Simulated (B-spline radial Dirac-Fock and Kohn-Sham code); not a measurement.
## No³⁺: N4-O23O23 lines in intermediate coupling

System: the No³⁺ ion, [Rn] 5f13.

Input file task.json (cfg lists n, l and occupation; rrms is the nuclear radius in fm):

```json
{"items": [{
  "Z": 102,
  "q": 3,
  "cfg": [[1, 0, 2], [2, 0, 2], [2, 1, 6], [3, 0, 2], [3, 1, 6], [3, 2, 10], [4, 0, 2], [4, 1, 6], [4, 2, 10], [4, 3, 14], [5, 0, 2], [5, 1, 6], [5, 2, 10], [5, 3, 13], [6, 0, 2], [6, 1, 6]],
  "A": 259,
  "rrms": 5.8989,
  "do": ["binding", "quiet", "double"]
}]}
```

Command: `python xray_run.py task.json out`

Method: ΔSCF Dirac-Fock with Breit, self-energy and vacuum polarisation, finite nucleus, configuration average. Computed with a B-spline atomic structure program. The two-hole levels come from diagonalising the Coulomb interaction among the jj configurations; intensities are independent-particle Coulomb rates. Kinetic energies are from the vacuum level. Correlation energy is missing from these numbers. Open outer shells are spectators and are not coupled to the holes.

```tsv
kinetic energy (eV)	J	leading jj holes (weight)	leading LS term (weight)	intensity (%)
272.9	0	O2O2 (1.00)	³P0 (0.64)	24.0
384.0	2	O2O3 (1.00)	¹D2 (0.69)	57.3
387.2	1	O2O3 (1.00)	³P1 (1.00)	2.1
489.1	0	O3O3 (1.00)	¹S0 (0.64)	1.6
495.5	2	O3O3 (1.00)	³P2 (0.69)	15.0
```

The strongest line, by its leading LS label ¹D2, lies at 384.0 eV. The mean weight of the leading component is 1.00 in jj and 0.73 in LS coupling, so jj labels describe these levels better.
